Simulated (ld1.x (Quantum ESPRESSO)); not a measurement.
**germanium (Ge): PAW pseudisation with PBE, scalar-relativistic reference atom.**

Ge (Z = 32), PAW, made with ld1.x (Quantum ESPRESSO) 7.5 (PBE, scalar-relativistic). Core [Ar], reference 3d10 4s1.5 4p2.5. Waves: 4s (bound): rcut 1.35, rcutus 1.60 bohr; 4s channel at 0.3 Ry: rcut 1.35, rcutus 1.60 bohr; 4p (bound): rcut 1.35, rcutus 1.70 bohr; 4p channel at 5 Ry: rcut 1.35, rcutus 1.70 bohr; 3d (bound): rcut 0.60, rcutus 0.70 bohr; 3d channel at -1.15 Ry: rcut 0.60, rcutus 0.70 bohr. Local part: all-electron potential smoothed inside 0.75 bohr (lloc = -1). Core correction: Bessel-smoothed model core inside 0.70 bohr. Augmentation charge: BESSEL, radius 0.55 bohr.

All-electron outer shells of the reference configuration (PBE, scalar-relativistic, ld1.x):

| shell | level (eV) | outermost node (bohr) | outermost maximum (bohr) |
| --- | --- | --- | --- |
| 3s | -169.40 | 0.26 | 0.54 |
| 3p | -116.53 | 0.23 | 0.54 |
| 3d | -30.20 | – | 0.50 |
| 4s | -12.22 | 0.77 | 1.73 |
| 4p | -4.25 | 0.82 | 2.19 |

What the tests gave:

```
Cutoffs needed                            : over 300 Ry and over 300 Ry (the cutoffs (Ry, on a coarse ladder) from which the occupation-weighted sum of valence levels, in a spherical-Bessel basis at the reference potential, stays within 10 and 1 mRy of its value at 400 Ry)
Ghost test                                : ghost state, extra bound levels that the all-electron valence spectrum of the same l lacks: s at -414.8 eV; a true bound ghost makes a file unfit for plane-wave use (spherical-Bessel basis up to 400 Ry, 20 bohr box)
Largest excitation error                  : -192 meV (all-electron minus pseudo) for 3d9 4s2 4p2, out of 7 test configurations
Lowest eigenvalue of the overlap operator : 0.33 (s channel)
```

Generation and tests took about 2.2 s on one core of a shared server CPU.
